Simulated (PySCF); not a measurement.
## Spin-orbit coupling and the second ionisation energy along the halogens

Two-component X2C-1e calculated with PySCF 2.14: MP2 on generalised Hartree-Fock spinors (GMP2), with spin-orbit coupling off and on (screened by Boettger's factors); no Breit or QED terms. Values in eV; the references (NIST) lie between the lowest levels. Elements whose determinants are no pure J levels are left out.

```tsv
element	configurations	spin-free	with spin-orbit	shift	reference
F (x2c-SVPall-2c, 1s2 frozen)	[He] 2s2 2p4 → [He] 2s2 2p3	34.343	34.363	0.020	34.971
Cl (x2c-SVPall-2c, [Ne] frozen)	[Ne] 3s2 3p4 → [Ne] 3s2 3p3	23.200	23.246	0.046	23.814
Br (x2c-SVPall-2c, [Ne] frozen)	[Ar] 3d10 4s2 4p4 → [Ar] 3d10 4s2 4p3	20.826	21.001	0.175	21.591
At (x2c-SVPall-2c, [Kr] 4d10 4f14 frozen)	[Xe] 4f14 5d10 6s2 6p4 → [Xe] 4f14 5d10 6s2 6p3	17.115	17.326	0.211	17.88 ± 0.02 (s)
```

**Question.** Estimate the missing row, I (x2c-SVPall-2c, [Ar] 3d10 frozen).

**Answer.** The calculation gives spin-free 18.171; with spin-orbit 18.484; shift 0.313. The reference value is 19.131.

The largest shift is at I, 0.313 eV, where spin-orbit coupling lowers the species with more electrons by more than the one with fewer (starting occupations 5p1/2^2 5p3/2^2 and 5p1/2^2 5p3/2^1).

What remains against the references is mostly the basis and correlation beyond MP2. References marked (s) are semi-empirical, (t) theoretical.
